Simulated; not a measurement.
A structure relaxed at PBE-D4/def2-SVP, charge 0, singlet:

```xyz
21

Mo    0.939    0.870    0.372
O     1.813    1.790   -0.782
O     1.323    1.117    2.025
N     1.246   -1.017   -0.025
C     1.130   -2.064    0.977
C     1.517   -1.505   -1.367
H     0.256   -2.728    0.778
H     1.011   -1.626    1.987
H     2.042   -2.705    0.983
H     1.679   -0.660   -2.065
H     2.432   -2.141   -1.378
H     0.674   -2.124   -1.757
N    -0.954    1.287    0.140
C    -1.932    1.120    1.203
C    -1.523    1.699   -1.133
H    -2.529    2.052    1.340
H    -1.431    0.890    2.163
H    -2.648    0.295    0.976
H    -0.723    1.893   -1.874
H    -2.206    0.922   -1.549
H    -2.117    2.636   -1.013
```

**Question.** Give its formula, name or SMILES.

**Answer.** MoO2(NMe2)2 (C4H12MoN2O2).

**Question.** Summarise the bond lengths by kind (pairs closer than 1.2 times the sum of covalent radii, bridged metal pairs left out).

**Answer.** 4 × C–N 1.45 Å; 2 × Mo–O 1.72 Å; 2 × Mo–N 1.95 Å; 12 × C–H 1.11 to 1.12 Å. The metal has 4 neighbours: O 1.72 Å, O 1.72 Å, N 1.95 Å, N 1.95 Å.

In the def2 sets Mo takes a core potential; there is no spin–orbit coupling.

The PBE-D4/def2-SVP relaxation behind this (21 atoms in its input) took 40 s on one NVIDIA H100 GPU, with 2 threads of AMD EPYC 7R13. Launch command: `dft run in.yaml --threads 2 --pin off --events-out ev --progress --plain --max-ram 32768MiB --backend cuda --devices 0, --max-vram 18GiB`. The host and GPU were shared, so the time is rough. The program was a development build.
